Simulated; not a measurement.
Trial structure: H2O2Si2, drawn as O[Si@H]1O[Si]1.

```xyz
6

O     -1.2713    -0.5727    -0.6116
Si     2.0486    -0.6478    -0.4630
O      1.0626    -0.3970     0.9225
Si     0.1002     0.3977    -0.2624
H     -1.8062    -0.5563     0.2216
H     -0.1340     1.7762     0.1929
```
Charge 0, spin multiplicity 1.

What does the optimisation end at, by PBE0/def2-TZVP, restricted?

After 11 energy evaluations the energy has fallen by 0.229 eV and the intended bonds are there. The end point (C1): minimum.

Final geometry:
```xyz
6

O     -1.2538    -0.5722    -0.4745
Si     2.1675    -0.6174    -0.4615
O      1.1916    -0.3884     0.8797
Si     0.1200     0.3046    -0.2692
H     -1.9929    -0.3914     0.1099
H     -0.2325     1.6648     0.2156
```

Another start of this set ends 2.04 eV lower at this level (bonds 2 H–Si, 4 O–Si; C2v). Bonds are judged by distance (1.2 times the sum of covalent radii, 1.32 for bridging hydrogen, 1.5 where pieces are held stiffly; atoms across a flat four-ring of two O, N, S or halogen bridges, and doubly bridged s-block atoms, are not joined).

The first relaxation and Hessian took around 2.7 core-minutes (rough).
